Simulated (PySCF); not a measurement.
Predicted microwave data (PBE0/pcSseg-1 in PySCF (dipole) on a GFN2-xTB geometry, gas phase) for one isomer of C7H10F3N:

| Quantity | Value |
| --- | --- |
| Rotational constants | A = 2635, B = 566.0, C = 531.7 MHz |
| Dipole components | \|μa\| = 2.82 D, \|μb\| = 1.17 D, \|μc\| = 1.30 D |
| Inertial defect | -134.13 u·Å² |
| κ | -0.97 |

**Question.** Which structure is it? (One computed conformer of each.)
A. `[F:1][C:2]([F:3])([F:4])[CH2:5][N:6]=[C:7]1[CH2:8][CH2:9][CH2:10][CH2:11]1` with C2–C5–N6–C7 95°, N6–C7–C8–C9 -174°, C7–C8–C9–C10 -29°, C8–C9–C10–C11 38°, C9–C10–C11–C7 -33°
B. `[CH3:1][CH2:2][C@@:3]([F:4])([CH:5]([F:6])[F:7])[C@H:8]([CH3:9])[C:10]#[N:11]` with C1–C2–C3–F4 -59°, C2–C3–C5–F6 158°, C2–C3–C8–C9 -71°
C. `[CH2:1]=[N:2][C:3]([CH3:4])([CH3:5])[CH2:6][C:7]([F:8])=[C:9]([F:10])[F:11]` with C1–N2–C3–C4 -6°, N2–C3–C6–C7 -69°, C3–C6–C7–F8 -89°

**Answer.** A. It is FC(F)(F)CN=C1CCCC1, a near-prolate asymmetric top, point group C1. The candidates at the same level (rigid rotor, commonest isotopes):

| SMILES | A (MHz) | B (MHz) | C (MHz) | μa (D) | μb (D) | μc (D) | Δ (u·Å²) | point group | rotor |
| --- | --- | --- | --- | --- | --- | --- | --- | --- | --- |
| C=NC(C)(C)CC(F)=C(F)F | 1624 | 799.8 | 683.0 | 1.90 | 0.40 | 0.42 | -203.16 | C1 | asymmetric top |
| CC[C@@](F)(C(F)F)[C@H](C)C#N | 1521 | 905.8 | 819.3 | 4.35 | 0.53 | 2.99 | -273.29 | C1 | asymmetric top |
| FC(F)(F)CN=C1CCCC1 | 2635 | 566.0 | 531.7 | 2.82 | 1.17 | 1.30 | -134.13 | C1 | near-prolate asymmetric top |

`CC[C@@](F)(C(F)F)[C@H](C)C#N` has B 60 % too high; `C=NC(C)(C)CC(F)=C(F)F` has B 41 % too high. No structure here is proved a minimum.

Timing: 3 timed runs behind this (PBE0/pcSseg-1 NMR shielding; inputs of 21 atoms) took 44 to 55 s of wall time each, on one thread (processor not recorded).
